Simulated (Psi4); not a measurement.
H₆Ga₂, singlet, at the geometry of the source list.

Psi4 was given this input:
```
memory 2 GB

molecule {
0 1
Ga    1.31930000   -0.00000000    0.00000000
Ga   -1.31930000   -0.00000000    0.00000000
H     0.00000000    1.25700000   -0.00000000
H     2.04980000    0.00000000    1.36690000
H     2.04980000    0.00000000   -1.36690000
H     0.00000000   -1.25700000   -0.00000000
H    -2.04980000    0.00000000    1.36690000
H    -2.04980000    0.00000000   -1.36690000
}

set {
  basis 6-31g
}

energy('b3lyp')
print_variables()
```

What dipole moment does B3LYP/6-31G (Psi4) give?

0.00 D

What is the computed total energy (B3LYP/6-31G)?

-3852.4856 Eh

Predict the number of basis functions from B3LYP/6-31G.

70
